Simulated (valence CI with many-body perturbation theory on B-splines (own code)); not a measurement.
# Which ion has this spectrum?

A relativistic CI+MBPT calculation for an atom or ion with 34 electrons gives these levels (eV):

| J | Parity | E | g |
| --- | --- | --- | --- |
| 2 | even | 0.00 | 1.33 |
| 0 | even | 13.14 |  |
| 2 | odd | 238.81 | 1.05 |
| 0 | odd | 243.29 |  |
| 1 | odd | 244.56 | 1.09 |
| 3 | odd | 244.96 | 1.08 |
| 4 | odd | 323.14 | 1.25 |
| 2 | odd | 329.78 | 1.23 |
| 3 | odd | 344.43 | 1.21 |
| 1 | odd | 350.40 | 1.06 |
| 1 | even | 407.71 | 1.49 |
| 2 | even | 413.83 | 1.15 |
| 2 | even | 482.39 | 0.77 |
| 0 | even | 496.28 |  |

The energies are calculated, and their last digits are not significant.

**Question.** Which is it?
A. Am61+
B. Bk63+
C. Cm62+
D. Fm66+

**Answer.** B. Bk63+, ground level (4s^2 4p1/2^2 4p3/2^2) J=2.

Cost: the calculation behind this needed 12 min on one thread of Intel Xeon at 2.3 GHz. The host was shared, so the time is rough.
